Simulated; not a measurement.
Al(H)2(OH)(HOMe) (CH₇AlO₂), SMILES CO.[OH][AlH2] (of its parts, which are bonded in the computed structure), neutral, multiplicity 1.

Coordinates come from a B3LYP-D3(BJ)/def2-SVP optimisation. The structure was generated by enumeration; whether it is a known compound was not checked.

Two levels are set side by side: PBE/def2-SVPD and PBE0/def2-SVPD. Energy differences of separate SCF runs at the same geometry; the states with an electron removed or added have multiplicity 2 and 2. Differences are taken from unrounded values.

```json
[
 {"quantity": "vertical ionisation energy (eV)", "PBE0": "9.44"},
 {"quantity": "vertical singlet–triplet gap (eV)", "PBE0": "5.82"}
]
```

Problem. What does PBE give, and how far is it from PBE0? (Estimate from the structure and the level; the computed values follow.)

Solution. 
```json
[
 {"quantity": "vertical ionisation energy (eV)", "PBE": "9.04", "PBE minus PBE0": "-0.41"},
 {"quantity": "vertical singlet–triplet gap (eV)", "PBE": "5.25", "PBE minus PBE0": "-0.57"}
]
```
